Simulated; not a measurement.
C2H5BCl2 can be A, `BCC(Cl)Cl`, or B, `CC(Cl)BCl`.

Computed with an electronic-structure code on PBE0-D4/def2-TZVP structures; ΔE is electronic, products minus reactants. CCSD(T)/CBS is the MP2 limit (def2-TZVPP, def2-QZVPP) plus CCSD(T) − MP2 in def2-TZVPP, frozen cores. Functionals use def2-TZVPP. B3LYP here is the variant with VWN-RPA as its local correlation; programs differ in this. Each species was taken in one conformer, which may not be the lowest. Close contacts that the SMILES don't draw, and that count in the energies: B···Cl 2.43 Å in `CC(Cl)BCl`.

(1) Which is lower in electronic energy at CCSD(T)/CBS, and by how much? (Best estimate.)

(2) Give E(B) − E(A) in kcal/mol with MP2/def2-TZVPP, PBE-D4, CCSD/def2-TZVPP, CCSD(T)/def2-TZVPP, HF/def2-TZVPP, B3LYP-D4, ωB97M-V. (Estimate.)

(3) Does the order hold for the free energy at 298.15 K (harmonic terms from PBE0-D4)? (Best estimate.)

Largest T1 diagnostic: 0.011.

Answers

(1) The calculation gave: B, by 39.4 kcal/mol.

(2) The program gave: MP2/def2-TZVPP -40.7, PBE-D4 -40.4, CCSD/def2-TZVPP -39.9, CCSD(T)/def2-TZVPP -40.2, HF/def2-TZVPP -38.8, B3LYP-D4 -39.6, ωB97M-V -39.5. None reverses the order clearly.

(3) The calculation gave: Yes: G(B) − G(A) = -37.6 kcal/mol, for one conformer each.

In def2-TZVPP, CCSD(T) changes the Hartree–Fock value by −1.4 kcal/mol (the triples alone add −0.3 kcal/mol) and MP2 changes it by −1.8 kcal/mol. Leaving LDA and LC-ωPBE aside and taking each functional with its dispersion term where it has one, the values, not all of them listed here, spread over 2.5 kcal/mol, from B97M-V to ωB97X-V.

Wall-clock times of runs on species here (10 atoms): PBE-D4/def2-TZVPP single point (2 runs), 0.95 to 2.7 s each; B3LYP-D4/def2-TZVPP single point (2 runs), 1.7 to 5.5 s each; MP2/def2-QZVPP single point (2 runs), 7 to 21 s each; PBE0-D4/def2-TZVP vibrational analysis (2 runs), 52 s to 2.4 min each. They ran on 4 threads of AMD EPYC 9R45 or Arm Neoverse V1. The hosts were shared, so the times are rough. The program was a development build.
